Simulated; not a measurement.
Total energies of `C[OH+][Ga-]([Cl])([Cl])[Cl]`.

```xyz
10

C    -0.9613   -0.4634   -0.9978
O     0.0386   -0.7538   -0.0058
Ga    0.8457    0.7374    1.1317
Cl    1.2922    2.1949   -0.3865
Cl    2.5009   -0.4175    1.8642
Cl   -0.8010    1.1864    2.4213
H    -1.3778   -1.4003   -1.3662
H    -0.5361    0.1274   -1.8094
H    -1.7351    0.1082   -0.4899
H     0.7338   -1.3194   -0.3617
```

The species carries charge 0 and has multiplicity 1. Correlated methods include outer-core shells of Ga, which these sets cover unevenly. Scalar relativity is left out up to krypton. The geometry is a stationary point of PBE0-D4/def2-TZVP. It is one conformer, not always the lowest. Basis def2-TZVPP, the Gaussian-basis code of the program.

RPA on PBE orbitals: Hartree–Fock energy of these orbitals -3417.01290 Eh, correlation -1.92684 Eh (frozen core).

| functional | energy without D4 (Eh) | D4 term (kJ/mol) |
| --- | --- | --- |
| LDA (SPW92) | -3413.06520 | – |
| PBE | -3420.47278 | -31.8 |
| revPBE | -3421.02689 | -79.3 |
| BLYP | -3421.48424 | -66.7 |
| r2SCAN | -3421.31356 | -7.9 |
| B97M-V | -3420.72477 | – |
| PBE0 | -3420.63607 | -27.7 |
| B3LYP | -3421.56445 | -51.6 |
| r2SCANh | -3421.29366 | -8.6 |
| r2SCAN0 | -3421.26566 | -9.6 |
| HSE06 (plane-wave form) | -3420.60685 | -26.2 |
| BHLYP | -3421.38718 | -44.4 |
| CAM-B3LYP | -3421.58649 | -28.9 |
| LC-ωPBE | -3420.78079 | – |
| ωB97X-V | -3421.05770 | – |
| ωB97M-V | -3421.25917 | – |
| B2PLYP | -3420.63439 | – |
| PBE-QIDH | -3420.04431 | – |

B3LYP takes the VWN-RPA correlation (the form of Gaussian; ORCA's B3LYP/G). HSE06 is the plane-wave form, built on full-range PBE exchange. The double hybrids freeze the cores in their second-order part.

LC-ωPBE has ω = 0.4 bohr⁻¹.

Wall times of runs on this molecule (10 atoms): LC-wPBE/def2-TZVPP single point, 4.6 s; PBE0-D4/def2-TZVPP single point, 7 s; wB97X-V/def2-TZVPP single point, 15 s; wB97M-V/def2-TZVPP single point, 22 s; PBE0-D4/def2-TZVP relaxation, 2 min; PBE0-D4/def2-TZVP vibrational analysis, 5.6 min. They ran on 4 threads of Arm Neoverse V1. The hosts were shared, and the program was a development build.
